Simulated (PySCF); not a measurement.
Match the calculated data to a structure.

All candidates are C3H9FSi2.

- Rotational structure: rotational constants A, B, C: 4.858, 0.946, 0.902 GHz [GFN2-xTB]
- 13C NMR: chemical shifts (computed TMS as zero) by class: 168.1 (1 C), 132.5 (1 C), 10.5 (1 C) ppm [GIAO PBE0/pcSseg-1]
- NMR, other nuclei: isotropic shieldings of nuclei other than C and H, by class: 284 (1 F), 420 (1 Si), 429 (1 Si) ppm [GIAO PBE0/pcSseg-1]
- UV, strongest line: among the 8 lowest singlet transitions: S2 at 6.51 eV (190 nm, f = 0.631) [TDDFT CAM-B3LYP/def2-SVPD]
- Dipole: 1.54 D [CAM-B3LYP/def2-SVPD]
- Polarisability: 94.0 au [CAM-B3LYP/def2-SVPD]

The electronic properties come from PySCF, for the isolated species, density fitting. Levels stand in brackets. Geometry: GFN2-xTB, one conformer, isolated molecule. NMR classes are plain means over equivalent atoms (diastereotopic ones count apart unless rotation or inversion swaps them), as if these changed places fast.

Problem. Which candidate is it?
A. `F[Si@H]1CCC[SiH2]1`
B. `F/C([SiH3])=C\C[SiH3]`
C. `FC[C@@]1([SiH3])C[SiH2]1`
D. `F/C=C(\[SiH3])C[SiH3]`
E. `F[C@@H]1C[SiH2]C[SiH2]1`

Solution. B. It is `F/C([SiH3])=C\C[SiH3]`. Numbering: `[F:1]/[C:2]([SiH3:3])=[CH:4]\[CH2:5][SiH3:6]`. Its formula, C3H9FSi2, gives 1 degree of unsaturation: 0 rings and 1 π bond in the structure found. 3 carbons fall into 3 classes; from least to most shielded: vinylic C–F carbon [C2] (168.1 ppm), alkene CH carbon [C4] (132.5 ppm), sp3 carbon bound to silicon [C5] (10.5 ppm). The other shieldings belong to: 284 ppm, vinyl fluorine [F1]; 420 ppm, SiH3 silicon [Si6]; 429 ppm, SiH3 silicon [Si3]. The optimised geometry has point group C1 and is an asymmetric top.

The others, at the same levels:
- `F[C@@H]1C[SiH2]C[SiH2]1` fails: its computed 13C shifts are 92.7 (1 C), 21.7 (1 C), -17.7 (1 C) ppm, rotational constant A is 2.761 GHz (against 4.858 GHz) and smallest rotational constant is 1.527 GHz (against 0.902 GHz).
- `F[Si@H]1CCC[SiH2]1` fails: its computed 13C shifts are 24.3 (1 C), 22.6 (1 C), 13.4 (1 C) ppm, rotational constant A is 3.165 GHz (against 4.858 GHz) and smallest rotational constant is 1.370 GHz (against 0.902 GHz).
- `FC[C@@]1([SiH3])C[SiH2]1` fails: its computed 13C shifts are 92.3 (1 C), 6.1 (1 C), 1.6 (1 C) ppm, strongest line among the 8 lowest singlet transitions is S1 at 6.21 eV (200 nm, f = 0.260) (against S2 at 6.51 eV) and static isotropic polarisability is 90.4 au (against 94.0 au).
- `F/C=C(\[SiH3])C[SiH3]` fails: its computed 13C shifts are 164.4 (1 C), 115.3 (1 C), 14.7 (1 C) ppm, rotational constant A is 3.031 GHz (against 4.858 GHz) and smallest rotational constant is 1.043 GHz (against 0.902 GHz).

Each candidate is one conformer, not necessarily the lowest. The conformers computed, where there is a choice (atom-mapped SMILES and torsion angles):
- `[F:1]/[C:2]([SiH3:3])=[CH:4]\[CH2:5][SiH3:6]`: C2–C4–C5–Si6 94°
- `[F:1][CH2:2][C@@:3]1([SiH3:4])[CH2:5][SiH2:6]1`: F1–C2–C3–Si4 63°
- `[F:1]/[CH:2]=[C:3](\[SiH3:4])[CH2:5][SiH3:6]`: C2–C3–C5–Si6 99°

The conformers of `F[C@@H]1C[SiH2]C[SiH2]1` and `F[Si@H]1CCC[SiH2]1` aren't listed.

Time and hardware: 9 timed runs behind this (inputs of 15 atoms) took 23 to 71 s of wall time each (median 37 s), on one thread of various Arm Neoverse processors (where recorded). For example: PBE0/pcSseg-1 NMR shielding (5 runs), 23 to 48 s each; TDDFT B3LYP/def2-SVPD, 36 s; TDDFT CAM-B3LYP/def2-SVPD (2 runs), 40 to 71 s each. Each time covers all that its run computed. Some hosts were shared with other jobs, which can slow a run.
